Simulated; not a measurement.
The numbers below are computed, except where a source is named.
Species: Ra+. Configuration: [Rn] 7s1 (the NIST ground configuration).

Level of theory: scalar-relativistic Kohn-Sham, PBEsol, spin-polarised, spherical densities, point nucleus; open shells are filled with parallel spins first (spin-orbit coupling, left out, can overturn this in heavy ions) (a radial shooting solver on a logarithmic mesh with Libxc functionals).

Energy parts (hartree):
total: -24967.8117
kinetic: 28886.8339
electron-nucleus: -62808.0423
Hartree: 9383.2579
exchange-correlation: -429.8612

Orbitals (lengths in bohr, moments of r in powers of bohr; r(90%) holds 90 % of the orbital's charge):
orbital,occ.,eigenvalue (hartree),r(90%)
1s up,1,-3829.849,0.0268
1s down,1,-3829.849,0.0268
2s up,1,-704.0174,0.0954
2s down,1,-704.0173,0.0954
2p up,3,-593.0042,0.0922
2p down,3,-593.0041,0.0922
3s up,1,-174.7857,0.232
3s down,1,-174.7855,0.232
3p up,3,-143.6164,0.241
3p down,3,-143.6163,0.241
3d up,5,-114.7775,0.226
3d down,5,-114.7773,0.226
4s up,1,-43.02623,0.492
4s down,1,-43.02603,0.492
4p up,3,-32.83236,0.533
4p down,3,-32.83214,0.533
4d up,5,-21.96961,0.570
4d down,5,-21.96936,0.570
4f up,7,-10.22591,0.606
4f down,7,-10.22565,0.606
5s up,1,-9.11958,1.03
5s down,1,-9.11912,1.03
5p up,3,-6.07383,1.18
5p down,3,-6.07322,1.18
5d up,5,-2.75235,1.46
5d down,5,-2.75136,1.46
6s up,1,-1.49653,2.39
6s down,1,-1.49449,2.38
6p up,3,-0.81868,3.03
6p down,3,-0.81329,3.00
6d up,0,-0.23463,5.44
6d down,0,-0.21190,5.23
7s up,1,-0.29539,6.07
7s down,0,-0.26501,5.97
7p up,0,-0.17824,8.01

The highest occupied level is 7s up at -8.038 eV. Spin moment in Bohr magnetons: 1. The density falls to 0.001 e/bohr^3 at r = 4.78 bohr.

The run behind this took 0.27 s (wall time) on one thread (processor not recorded).
